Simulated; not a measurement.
Problem. The mean radii <r> (bohr) of the occupied orbitals of an atom or ion are listed with their occupations. Calculated with a radial shooting solver on a logarithmic mesh with Libxc functionals: scalar-relativistic Kohn-Sham, LDA (Slater exchange, VWN5 correlation), spin-polarised, spherical densities, finite nucleus; Fermi nuclear charge, rms radius of each element as measured or else 0.836 A^(1/3) + 0.57 fm.

| orbital | occ. | <r> |
|---|---|---|
| 1s up | 1 | 0.01481 |
| 1s down | 1 | 0.01481 |
| 2s up | 1 | 0.06226 |
| 2s down | 1 | 0.06226 |
| 2p up | 3 | 0.05720 |
| 2p down | 3 | 0.05720 |
| 3s up | 1 | 0.1606 |
| 3s down | 1 | 0.1606 |
| 3p up | 3 | 0.1636 |
| 3p down | 3 | 0.1636 |
| 3d up | 5 | 0.1484 |
| 3d down | 5 | 0.1484 |
| 4s up | 1 | 0.3505 |
| 4s down | 1 | 0.3505 |
| 4p up | 3 | 0.3754 |
| 4p down | 3 | 0.3753 |
| 4d up | 5 | 0.3916 |
| 4d down | 5 | 0.3916 |
| 4f up | 7 | 0.3971 |
| 4f down | 7 | 0.3971 |
| 5s up | 1 | 0.7493 |
| 5s down | 1 | 0.7492 |
| 5p up | 3 | 0.8469 |
| 5p down | 3 | 0.8463 |
| 5d up | 5 | 1.032 |
| 5d down | 5 | 1.028 |
| 6s up | 1 | 1.708 |
| 6s down | 1 | 1.702 |
| 6p up | 3 | 2.067 |
| 6p down | 1 | 2.074 |

Name the element and its charge. Open shells, if any, are filled with parallel spins first.

Solution. Z = 87, francium, charge +3: Fr3+ in [Hg] 6p4. The 1s radius gives Z: for a bare nucleus <r> = (2 gamma + 1)/(2Z) with gamma = sqrt(1 - (Z/c)^2), 0.01463 bohr for Z = 87, and screening makes it slightly larger (0.01481 here). The occupations add up to 84, and the charge is Z minus that.

Cost: the calculation behind this took 0.31 s (wall time) on one thread (processor not recorded).
